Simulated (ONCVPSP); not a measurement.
**How hard is this beryllium ONCV potential?**

beryllium, optimised norm-conserving Vanderbilt (ONCV), made with ONCVPSP 4.0.1 (LDA (Perdew-Wang 92), scalar-relativistic). Core [He], reference 2s1.75 (charge +0.25). Waves: 2s: rc 1.90 bohr, ncon 3, nbas 6, qcut 3.2 1/bohr, 2 projectors, debl 1 Ha; p scattering state at 0.32 Ha: rc 1.60 bohr, ncon 4, nbas 7, qcut 5.6 1/bohr, 2 projectors, debl 3.7 Ha; d scattering state at 0.07 Ha: rc 1.95 bohr, ncon 4, nbas 9, qcut 5.5 1/bohr, 2 projectors, debl 1.2 Ha. Local part: polynomial inside 1.55 bohr (lpopt 5, dvloc0 4.5 Ha). Core correction: Teter function, fcfact 5.25, rcfact 1.2.

In the p channel the program set the typed energies aside and used 0.050, 3.750 Ha.

Question: For each optimised wave give the share of its norm inside rc, the residual kinetic energy above qcut (Ha) and the cutoffs (Ha) for errors of 10, 1, 0.1 and 0.01 mHa per electron.

Answer:

```tsv
wave	norm inside rc	residual KE	10 mHa	1 mHa	0.1 mHa	0.01 mHa
2s	0.313	7.9e-04	1.9	4.9	20.9	36.8
s projector 2	0.242	3.6e-03	4.2	6.2	17.7	38.3
p projector 1	0.066	4.1e-05	4.1	9.2	13.8	31.7
p projector 2	0.104	5.5e-03	14.0	22.0	66.5	78.8
d projector 1	0.008	4.0e-08	0.6	1.7	3.8	7.2
d projector 2	0.209	8.9e-06	4.2	8.3	11.7	14.9
```

The occupied waves need 4.9 Ha and 21 Ha for 1 and 0.1 mHa. Rows with under 1 % of the norm inside rc give no meaningful cutoff. The cutoffs count occupied waves only; projector 2 of the p channel, the hardest unoccupied one, needs 22 Ha at the loose tolerance.

The ONCVPSP run behind this took 2.8 s of wall time on one thread (processor not recorded).
